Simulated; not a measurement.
These are the eigenvalues of the occupied orbitals of an atom or ion with whole-number occupations (hartree). All-electron calculation, non-relativistic Kohn-Sham, LB94 model potential, spin-polarised, spherical densities, point nucleus. Program: a radial shooting solver on a logarithmic mesh with Libxc functionals.

| orbital | eigenvalue |
|---|---|
| 1s down | -3975.814 |
| 1s up | -3975.812 |
| 2s up | -711.7718 |
| 2s down | -711.7474 |
| 2p up | -690.3897 |
| 2p down | -690.3767 |
| 3s up | -196.6902 |
| 3s down | -196.6819 |
| 3p up | -186.0899 |
| 3p down | -186.0762 |
| 3d up | -166.2350 |
| 3d down | -166.2054 |
| 4s up | -65.21871 |
| 4s down | -65.20302 |
| 4p up | -60.24274 |
| 4p down | -60.22584 |
| 4d up | -50.94573 |
| 4d down | -50.92735 |
| 4f up | -38.04494 |
| 4f down | -38.03058 |
| 5s up | -28.41143 |
| 5s down | -28.34933 |
| 5p up | -26.32580 |
| 5p down | -26.25630 |
| 5d up | -22.56996 |

Which element is it, and in what charge state? The configuration may be excited. Open shells, if any, are filled with parallel spins first.

Answer. Z = 95, americium, charge +23: Am23+ in [Xe] 4f14 5d4. The list shows which subshells hold electrons but not how many an open one holds; the 1s level, -3975.8 hartree, gives Z - s = 89.2 by -(Z - s)^2/2, which with screening narrows Z to a few neighbours, and the depths of the outer levels then fix element, charge and occupations together.

The calculation behind this needed 0.22 s of wall time on one thread (processor not recorded).
